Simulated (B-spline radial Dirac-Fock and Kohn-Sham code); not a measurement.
## Binding energies of Tc⁷⁺

System: the Tc⁷⁺ ion, configuration 1s2 2s2 2p6 3s2 3p6 3d10 4s2 4p6, inside a Watson sphere of charge -7 and radius 1.6 Å (a model of the Madelung potential; inside it an electron's potential energy is raised by 63.0 eV); nuclear rms radius 4.4112 fm (A = 97).

Method: Dirac-Fock ΔSCF + Breit + QED. Computed with an atomic code on a B-spline grid. The model has no electron correlation. Energies are counted from the vacuum level.

All terms are in eV, carry their sign (relaxation lowers the binding energy) and add up to the binding energy; ⟨r⟩ is the mean radius of the orbital in the initial state.

```tsv
subshell	−ε (Koopmans)	relaxation	Breit	QED	binding energy	⟨r⟩ (bohr)
1s	21219.5	-53.36	-39.20	-19.55	21107.4	0.034
2s	3143.9	-24.85	-3.35	-2.29	3113.4	0.149
2p1/2	2892.7	-27.80	-5.71	0.22	2859.4	0.127
2p3/2	2773.7	-27.02	-3.78	-0.02	2742.9	0.132
3s	616.9	-6.66	-0.43	-0.43	609.4	0.412
3p1/2	519.0	-6.92	-0.78	0.05	511.3	0.406
3p3/2	498.3	-6.64	-0.44	0.00	491.2	0.416
3d3/2	325.9	-7.66	-0.17	0.05	318.1	0.395
3d5/2	322.0	-7.54	-0.03	0.03	314.4	0.398
4s	125.4	-0.75	-0.07	-0.08	124.5	1.017
4p1/2	91.24	-0.73	-0.12	0.01	90.40	1.080
4p3/2	87.67	-0.69	-0.06	0.00	86.93	1.101
```

For the deepest level, K (1s), the Breit terms make up -0.186 % of the binding energy, QED -0.093 % and orbital relaxation -0.253 %.
